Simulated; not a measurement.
Input file:

```yaml
crystal:
  periodic: [false, false, false]
  atoms:
    - { symbol: W, position_ang: [0.0, 0.0, 0.0] }
    - { symbol: Cl, position_ang: [1.1194, 0.0, 2.3356] }
    - { symbol: H, position_ang: [1.8219, 0.0, 0.6057] }
    - { symbol: F, position_ang: [0.0, 1.85, 0.0] }
    - { symbol: H, position_ang: [-1.72, 0.0, 0.0] }
    - { symbol: H, position_ang: [0.0, -1.72, 0.0] }
    - { symbol: H, position_ang: [0.0, 0.0, -1.72] }
basis:
  gaussian: { orbitals: def2-SVP }
hamiltonian:
  xc: revpbe
relax:
  f_tol: 0.15
  max_steps: 25
  restrain:
    - { distance: [1, 2], at: 2.57, k: 30.0 }
    - { distance: [0, 1], at: 2.39, k: 30.0 }
    - { distance: [0, 2], at: 1.72, k: 30.0 }
```

Command:

```bash
$ dft run input.yaml --threads 1 --pin off --max-ram 2048MiB --backend cpu --events-out ev --progress --plain --runs-dir out
```

Hardware: 1 thread of Arm Neoverse V2 (shared host).

Q: Roughly how long does this run take, and how much memory?

A: 40 s, with a peak of 0.16 GiB, for 10 ionic steps.
